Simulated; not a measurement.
## Match the barriers

Saddle point of CH10AsNSi, singlet (CH₇NSi ([CH3][SiH2][NH2]) + AsH₃ → SiAsNH₆ ([NH2][SiH2][AsH2]) + CH₄; bonds formed: Si1–As7, C2–H6; bonds broken: Si1–C2, H6–As7), PBE0-D4/def2-TZVP structure:

Si1  (-0.068, 0.312, -0.659)
C2  (0.148, -1.297, 0.666)
H3  (1.394, 0.600, -0.623)
H4  (-1.540, 0.363, -0.435)
N5  (-0.157, 0.068, -2.352)
H6  (0.064, 0.029, 1.034)
As7  (-0.071, 1.975, 1.378)
H8  (1.104, -1.463, 1.165)
H9  (0.138, -1.940, -0.225)
H10  (-0.693, -1.607, 1.288)
H11  (-1.023, -0.065, -2.849)
H12  (0.650, 0.069, -2.956)
H13  (1.139, 1.568, 2.212)
H14  (-1.085, 1.389, 2.355)
(Å)

Program: an electronic-structure code. Basis: def2-TZVPP, with def2-QZVPP for the basis limit. Cores are frozen in the correlated methods. Filled d shells of the heavier atoms are correlated. The def2 sets are not built for correlating such inner shells, so the correlated values are less sure here. Extrapolation: Hartree–Fock as exp(−7.88 √X), correlation as X^−2.97. Four methods, as single points on the PBE0-D4 structures, gave these electronic barriers from the start structure: 40.68, 53.02, 66.82, 85.49 kcal/mol.

**Question.** The methods were, in alphabetical order, BHLYP-D4, HF, r2SCAN-D4, SPW92. Which gave which? (Judge from chemistry; the calculation decides.)

**Answer.** The calculation gives: SPW92 40.68; r2SCAN-D4 53.02; BHLYP-D4 66.82; HF 85.49 kcal/mol. For comparison, CCSD(T) at an estimated basis limit (MP2 extrapolated from triple and quadruple zeta, plus CCSD(T) − MP2 in triple zeta) gives 60.58 kcal/mol.

The T1 diagnostic stays at or below 0.012.

Labels in which every atom is bracketed show which atoms are joined, not bond orders.

For scale, one of the runs: CCSD(T)/def2-TZVPP, 292 basis functions, launched by `dft run in.yaml --threads 8 --pin off --events-out ev --progress --plain --max-ram 19148MiB`. Hardware: 8 CPU threads of an Arm Neoverse V1, shared host. Wall time 4.4 min; peak host memory 8.8 GiB.
